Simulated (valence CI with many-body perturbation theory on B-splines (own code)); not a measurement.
## Sensitivity of CI+MBPT for Sn XIX

Computed by valence CI with perturbative core correlation (CI+MBPT): four valence electrons over a frozen Dirac-Fock core [Ar] 3d10, radial functions for each j: 6 s, 6 p, 5 d, 3 f, 1 g, with the one-electron correlation potential Σ1, the two-electron term Σ2, the three-electron term Σ3, Breit, model QED; selected CI, second order for the rest, scaled by the run's own slope (own B-spline code, finite nucleus).

No measured levels were compared; by estimate levels hold to about 250 cm⁻¹ or 0.2 % of their energy and the worst to 1 %, as in measured heavy ions of charge 2 to 7; those with d or f electrons hold less well.

The reference run has the lowest level (4s^2 4p1/2^2) J=0 and an ionisation energy of 507.301 eV. Its largest variational space holds 10023 state functions.

Levels are named by their leading jj configuration (3d3/2^4 stands for four electrons in 3d with j = 3/2), which in mixed levels can hold well under half, so a name can repeat and another be missing. Letters in brackets count levels of one name in rising energy.

Changed runs:
A. selection threshold (hartree) 2e-08 → 2e-07
B. QED terms on → off
C. correlating orbitals by l 3 3 3 2 1 → 4 4 3 0 0; logarithmic knot step 0.27 → 0.33
D. factor on the speed of light 1 → 1.1 (bad on purpose)

Excitation energies of the reference run in cm⁻¹, and shifts in cm⁻¹:

```tsv
Level	Reference	A	B	C	D
(4s^2 4p1/2 4p3/2) J=1	67622	+0.2	-153	-174	-14843
(4s^2 4p1/2 4p3/2) J=2	84305	+0.7	-157	+99	-15419
(4s^2 4p3/2^2) J=2	165205	+0.2	-303	+89	-30230
(4s^2 4p3/2^2) J=0	207149	0	-288	+522	-29929
(4s 4p1/2^2 4p3/2) J=2	386925	0	+1480	-612	-24647
(4s 4p1/2^2 4p3/2) J=1	452396	+0.1	+1433	+75	-22843
(4s 4p1/2 4p3/2^2) J=2 [a]	469513	-0.1	+1351	-164	-30230
(4s 4p1/2 4p3/2^2) J=3	493589	-1.2	+1312	-82	-34139
(4s 4p1/2 4p3/2^2) J=0	529843	+0.3	+1329	+235	-34204
(4s 4p1/2 4p3/2^2) J=1 [a]	539829	0	+1305	+169	-36187
(4s 4p1/2 4p3/2^2) J=2 [b]	546354	-0.2	+1210	+92	-35633
(4s 4p1/2 4p3/2^2) J=1 [b]	590335	-0.1	+1410	+535	-31115
Ionisation energy (eV)	507.301	0	-0.021	-0.082	-2.017
```

Run times: 4 timed runs behind this took 16 to 22 s of wall time each, on one thread of Intel Xeon 6975P-C (Granite Rapids). The hosts were shared with other jobs, which can slow a run.
